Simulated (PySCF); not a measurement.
# Unknown compound

An unknown has the formula C₈H₉NSi. Its calculated NMR data are:

¹H NMR (500 MHz, computed): δ 7.08 (m, 1H), 4.39 (m, 1H), 2.78 (m, 1H), 2.24 (m, 1H), 2.14 (m, 1H), 2.00 (d, 1H), 1.70 (m, 1H), 1.13 (m, 1H), 0.90 (m, 1H).

¹³C{¹H} NMR (computed): δ 154.3 (CH), 124.9 (C), 123.9 (C), 105.2 (CH), 88.1 (C), 28.9 (CH2), 18.0 (CH2), 12.0 (CH2).

[PySCF: GFN2-xTB structure; shielding tensors at PBE0/pcSseg-1 (GIAO); no solvent model; relativity neglected; single conformer]

Chemical shifts δ = σref − σ; ¹H (σref 31.72) and ¹³C (σref 186.93) vs TMS, all at this level.

Question: Choose the structure that fits.
A. C=C(C#CC)/C=C\[SiH2]C#N
B. C#C[SiH2]/C(=C\C#N)C(=C)C
C. C#C[Si@@H]1CCC=C(C#N)C1
D. C#C[SiH2]/C(=C/C#N)C(=C)C
E. C#C[Si@@H]1CC=C(C#N)CC1
F. N#CC1(/C=C/[SiH3])C=CC=C1

Answer: E. 

1. The formula gives 6 degrees of unsaturation (1 ring in the answer).
2. 8 carbon signals for 8 carbons: no two carbons are equivalent.
3. Carbon types of the structure: 3 × C, 2 × CH, 3 × CH2, leaving 1 H on heteroatoms.
4. δC 154.3: alkene CH; as expected for a trigonal carbon in a double bond.
5. δC 124.9: nitrile carbon; C≡N carbons fall here, among the sp2 signals but without a proton.
6. δC 123.9: fully substituted alkene carbon; an sp2 carbon of a C=C bond.
7. δC 105.2: terminal alkyne carbon.
8. δC 88.1: alkyne carbon; sp carbons lie upfield of alkene carbons because the cylindrical π system leaves one tensor component strongly shielded.

The others: N#CC1(/C=C/[SiH3])C=CC=C1 would give 6 carbon signals, not 8; C#C[SiH2]/C(=C/C#N)C(=C)C would give 6 signals for carbon-bound and other non-exchanging H, not 9; C#C[SiH2]/C(=C\C#N)C(=C)C would give 6 signals for carbon-bound and other non-exchanging H, not 9; C#C[Si@@H]1CCC=C(C#N)C1 has carbons computed at 159.0, 125.1, 118.6, 105.0, 88.3, 26.5, 17.7, 11.6; C=C(C#CC)/C=C\[SiH2]C#N would give 6 signals for carbon-bound and other non-exchanging H, not 9.

Shifts are as computed. Against solution values, carbons near 30 ppm lie about +3 ppm off and those near 130 ppm about +5 ppm. Of 1309 compounds with measured shifts, 239 miss one by over three times the rms of a fit or turn the order of signals round; such compounds aren't used in these exercises. No couplings were computed; multiplicities are counted from neighbouring protons, with m where these are inequivalent, close in shift, in a saturated or five-membered ring or joined by F or P, and br s for small geminal =CH2 splittings.

Time and hardware: 6 timed runs behind this (PBE0/pcSseg-1 NMR shielding; inputs of 19 atoms) took 85 s to 1.8 min of wall time each (median 1.7 min), on one thread of Arm Neoverse N1. The hosts were shared with other jobs, which can slow a run.
